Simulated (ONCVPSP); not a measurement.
# oxygen: ONCV pseudisation with PBE, scalar-relativistic reference atom.

ONCVPSP 4.0.1 input, shortened (lines: element, Z, core and valence counts, functional; n l f; lmax; l rc ep ncon nbas qcut; lloc lpopt rc5 dvloc0; l nproj debl; icmod fcfact rcfact), PBE, scalar-relativistic:

```
  O 8.00    1    2        4      upf
    1    0    2.00
    2    0    2.00
    2    1    4.00
    2
    0    0.95    0.00    4    8    7.50
    1    2.20    0.00    3    6    7.70
    2    1.75    0.11    4    6    4.70
    0    5    0.95    0.00
    0    0    2.60
    1    1    3.00
    2    2    3.10
    2    0.20    0.65
```

(1) Does the generator finish with these settings?

Results:

(1) No. ONCVPSP 4.0.1 stopped with "test_data: must have ncon+3 <= nbas <= ncon+5, l= 2": the input breaks a rule of the program on the basis size: nbas must lie between ncon + 3 and ncon + 5.

Run time: the ONCVPSP run behind this lasted 0.01 s of wall time on one thread (processor not recorded).
